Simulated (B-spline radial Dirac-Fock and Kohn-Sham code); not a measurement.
## Np⁶⁵⁺: scattering cross sections and density moments

System: neptunium as Np⁶⁵⁺, 1s2 2s2 2p6 3s2 3p6 3d10.

Method: relativistic Hartree-Fock (Dirac-Fock) wave functions, averaged over the configuration. Computed with a radial finite-basis atomic code.

| Property | Result |
| --- | --- |
| Sum of ⟨r⟩ | 2.914 bohr |
| Sum of ⟨r²⟩ | 0.4211 bohr² |
| Sum of ⟨1/r⟩ | 644.18 per bohr |
| Langevin diamagnetic susceptibility | -0.334 × 10⁻⁶ cm³/mol |
| Lamb shielding (α²/3)Σ⟨1/r⟩ | 11430 ppm |

Coherent scattering is the Thomson cross section weighted by f₀², without anomalous dispersion; incoherent scattering is Klein-Nishina weighted by S. The Lamb formula is the non-relativistic shielding expression. Electron correlation is left out. A dash stands where the photon energy is too low for the approximation behind that column; near and below the binding energies the other columns are rough too.

```
hν (keV)  coherent (b)  incoherent (b)  incoherent per electron (b)
       1         521.2               –                            –
       2         520.1               –                            –
       5         512.3               –                            –
  8.0478         498.1               –                            –
 17.4793         424.7               –                            –
      30         306.6               –                            –
      50         174.6           5.448                        0.195
    1000         1.130           5.709                        0.204
```

Incoherent scattering overtakes coherent scattering between 50 and 1000 keV.
